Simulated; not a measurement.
Ds, 110 electrons, occupied as [Rn] 5f14 6d9 7s1 (a chosen configuration; the ground configuration is not known). Method: scalar-relativistic Kohn-Sham, BLYP, spin-unpolarised, spherical densities, finite nucleus; Fermi nuclear charge, rms radius 6.05 fm (estimated from 0.836 A^(1/3) + 0.57 fm); computed with a radial shooting solver on a logarithmic mesh with Libxc functionals.

Normalised radial functions P(r) = r R(r), r in bohr:

r,6s,5f,6d
0.0004582,0.0935,0.0000,0.0000
0.0007346,0.1203,0.0000,0.0000
0.001168,0.1490,0.0000,0.0000
0.001873,0.1760,0.0000,0.0001
0.003003,0.1902,0.0000,0.0004
0.004776,0.1726,0.0000,0.0013
0.007656,0.0963,0.0002,0.0042
0.01227,-0.0539,0.0011,0.0129
0.01952,-0.2239,0.0052,0.0364
0.0313,-0.2421,0.0240,0.0894
0.05018,0.0742,0.0946,0.1666
0.0798,0.3745,0.2881,0.1760
0.1279,-0.0988,0.6146,-0.0339
0.2051,-0.4606,0.6700,-0.2584
0.3262,0.5383,-0.1215,0.0574
0.523,0.1533,-1.1586,0.3746
0.8384,-1.2122,-1.0974,-0.2220
1.333,-0.7368,-0.4363,-0.7779
2.138,-0.1033,-0.0742,-0.6415
3.427,-0.0028,-0.0045,-0.2839
5.451,0.0000,-0.0001,-0.0729
8.739,0.0000,0.0000,-0.0080

6s: eigenvalue -117.98 eV, 5 radial nodes at r = 0.0106, 0.0463, 0.121, 0.262, 0.546 bohr, <r> = 0.975 bohr, 90 % of the charge inside 1.37 bohr. 5f: eigenvalue -55.505 eV, 1 radial node at r = 0.310 bohr, <r> = 0.752 bohr, 90 % of the charge inside 1.14 bohr. 6d: eigenvalue -5.591 eV, 3 radial nodes at r = 0.121, 0.310, 0.737 bohr, <r> = 1.95 bohr, 90 % of the charge inside 3.05 bohr.

Run time: the calculation behind this took 0.26 s of wall time on one thread (processor not recorded).
